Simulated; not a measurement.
CH5Cl2NSi can be A, `CN[SiH](Cl)Cl`, or B, `NC[SiH](Cl)Cl`.

Calculated with an electronic-structure code (gas phase, PBE0-D4/def2-TZVP geometries, no zero-point term in ΔE). CCSD(T)/CBS is the MP2 limit (def2-TZVPP, def2-QZVPP) plus CCSD(T) − MP2 in def2-TZVPP, frozen cores. Functionals use def2-TZVPP. B3LYP here is the variant with VWN-RPA as its local correlation; programs differ in this. One conformer a species, not always the lowest.

Q: Which isomer does CCSD(T)/CBS put lower? Give the gap. (An estimate is asked.)

A: the program gave: A, by 17.2 kcal/mol.

Q: Give E(B) − E(A) in kcal/mol with MP2/def2-TZVPP, ωB97M-V, CCSD(T)/def2-TZVPP, CCSD/def2-TZVPP, B2PLYP, r2SCAN-D4, B3LYP. (Estimate.)

A: Computed: MP2/def2-TZVPP 17.8, ωB97M-V 16.8, CCSD(T)/def2-TZVPP 17.2, CCSD/def2-TZVPP 17.7, B2PLYP 17.7, r2SCAN-D4 16.6, B3LYP 17.4. None reverses the order clearly.

Largest T1 diagnostic: 0.009.

In def2-TZVPP, CCSD(T) changes the Hartree–Fock value by −3.0 kcal/mol (the triples alone add −0.5 kcal/mol) and MP2 changes it by −2.4 kcal/mol. From PBE to PBE0 (25 % exact exchange), in def2-TZVPP and without D4, E(B) − E(A) moves by +1.1 kcal/mol.

Wall-clock times of runs on species here (10 atoms): PBE0-D4/def2-TZVPP single point (2 runs), 2.9 to 4.1 s each; CCSD(T)/def2-TZVPP single point (2 runs), 1.7 to 3.2 min each. They ran on 4 threads of Arm Neoverse V1 or Intel Xeon Platinum 8488C. The hosts were shared with other jobs. The program was a development build.
